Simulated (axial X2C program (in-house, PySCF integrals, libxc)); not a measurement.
Worked dissociation energy of RgH: PBE50, with spin–orbit coupling

Calculated with an axial X2C code built on PySCF integrals. Two-component (2c) means X2C with spin–orbit coupling and atomic mean-field two-electron Coulomb and Gaunt terms. Basis: Rg dyall-v2z [12s14p11d8f], H dyall-v2z [5s1p] (cores contracted in-house); Gaussian nuclei, density fitting, unrestricted open shells. Masses: Rg 282 u (mass number), H 1.008 u.

Molecular state: Ω = 0 (closed shell).

- E(Rg) (2M_J = 3): -46099.670108 hartree
- E(H) (2M_J = 1): -0.502713 hartree
- E(RgH) at Re: -46100.267558 hartree
- ωe: 2761.2 cm⁻¹
- ωexe: 43.4 cm⁻¹

(1) Work out De and D0.

Occupations by symmetry block were frozen at the best pattern of an incomplete PBE0 search. Closed shells are restricted here (equal orbitals for both partners); the stretched side of such a curve lies too high. De is counted from the lowest determinant-based energies of the atoms at the same level, without counterpoise correction. The functionals have no current-density term, which raises determinants with orbital currents, atoms included.

Each atomic determinant is the lowest at this level and need not be a pure J level. Totals compare only within one Hamiltonian and basis.

Results:

(1) De = -46099.670108 + (-0.502713) − (-46100.267558) = 0.09474 hartree = 2.578 eV. The zero-point energy is ωe/2 − ωexe/4 = 1370 cm⁻¹ = 0.170 eV, so D0 = 2.408 eV.

Cost: the run behind this (2 atoms in its input) needed 4.5 s (wall time) on one thread of Intel Xeon at 2.3 GHz. The host was shared, so the time is rough.
